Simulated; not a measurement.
Hs4+, configuration [Xe] 4f14 5d10 5f14 6s1 6p6 6d4 7p1 (not the ground configuration). All-electron calculation, Dirac Kohn-Sham, PBE, spin-unpolarised, spherical densities, finite nucleus; open shells fill j = l - 1/2 first; Fermi nuclear charge, rms radius 5.97 fm (estimated from 0.836 A^(1/3) + 0.57 fm). Program: a radial shooting solver on a logarithmic mesh with Libxc functionals.

Radial electron density D(r) = 4 pi r^2 rho(r):

r (bohr)   D(r) (e/bohr)
0.000636           35.44
0.0007463          42.53
0.0008689          50.31
0.00102            59.68
0.001197           70.31
0.001393           81.59
0.001635           94.64
0.001918           108.7
0.002233           122.7
0.002621           137.8
0.003051           151.7
0.00358            165.1
0.004201           176.4
0.004891           184.2
0.00574            188.6
0.006736           188.4
0.007841           184.3
0.009202           176.8
0.01071            168.6
0.01257            161.7
0.01475            159.9
0.01717            165.0
0.02015            177.8
0.02346            194.2
0.02753            209.9
0.03231            217.1
0.03762            212.3
0.04414            197.4
0.0518             182.6
0.06031            179.7
0.07077            192.7
0.08239            211.4
0.09668            218.8
0.1135             201.5
0.1321             171.4
0.155              150.2
0.1819             154.3
0.2118             167.6
0.2485             162.8
0.2893             131.7
0.3395             91.59
0.3984             69.08
0.4638             66.30
0.5443             67.00
0.6336             60.12
0.7435             46.67
0.8726             33.69
1.016              24.58
1.192              17.52
1.399              11.86
1.629              7.583
1.911              4.394
2.225              2.481
2.611              1.282
3.064             0.5965
3.567             0.2453
4.186            0.07506
4.912            0.01636
5.718           0.002614
6.71           0.0002354

D(r) has 5 maxima, at r = 0.00617, 0.0328, 0.0944, 0.224, 0.519 bohr, and minima at 0.0143, 0.0575, 0.163, 0.442 bohr, inside which lie 2.21, 10.61, 30.30, 63.32 electrons.

The calculation behind this took 0.21 s of wall time on one thread (processor not recorded).
